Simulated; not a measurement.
Input (wB97M-V/def2-TZVPD):

Input:
```yaml
crystal:
  periodic: [false, false, false]
  atoms:
    - {symbol: Cu, position_ang: [0.00000000, 0.00000000, 0.00000000]}
    - {symbol: Cl, position_ang: [0.00000000, 0.00000000, 2.07967726]}
    - {symbol: Cl, position_ang: [-0.00000000, -0.00000000, -2.07967726]}
basis:
  gaussian:
    orbitals: def2-TZVPD
hamiltonian:
  xc: {name: wB97M-V}
magnetization: {spin_polarized: true, initial_magnetization: 1}
output: {forces: true}
```

Output:

```
Functional definition: wB97M-V
integrals: 0.11 GiB planned
1098 factors; their error is unknown
integrals: 0.14 GiB planned
189 factors; integrals over basis functions are off by at most 8.7e-5 eV
mean field: 1.29 GiB planned
mean field evaluation 1: about -69682.5541 eV, gradient 2.8e1 eV
mean field evaluation 2: about -69672.1102 eV, gradient 9.2e1 eV
mean field evaluation 4: about -69684.6460 eV, gradient 4.3e0 eV
mean field evaluation 8: about -69684.7672 eV, gradient 1.4e-1 eV
mean field evaluation 16: about -69684.8647 eV, gradient 8.4e-5 eV
mean field evaluation 32: about -69684.8180 eV, gradient 4.8e0 eV
mean field -69684.86470060 eV, -2560.8715436491 hartree, gradient 7.4e-6 eV, S^2 0.756255; 3 other end points of the search recorded, 0 dependent functions left out
the calculation of the forces begins
reference -69684.86477745 eV, -2560.8715464736 hartree; 32, 31 occupied and 108, 109 virtual orbitals, 1098 factors
Total energy: -69684.86477745 eV, -2560.8715464736 hartree
Atom 0 at     0.000000     0.000000     0.000000 Å, force     0.000000     0.000000    -0.000000 eV/Å
Atom 1 at     0.000000     0.000000     2.079677 Å, force     0.000000    -0.000000    -0.300518 eV/Å
Atom 2 at    -0.000000    -0.000000    -2.079677 Å, force     0.000000     0.000000     0.300518 eV/Å
Dipole moment:     0.000000    -0.000000     0.000000 e Å
```

The spin state was set by rule; other spins were not relaxed.
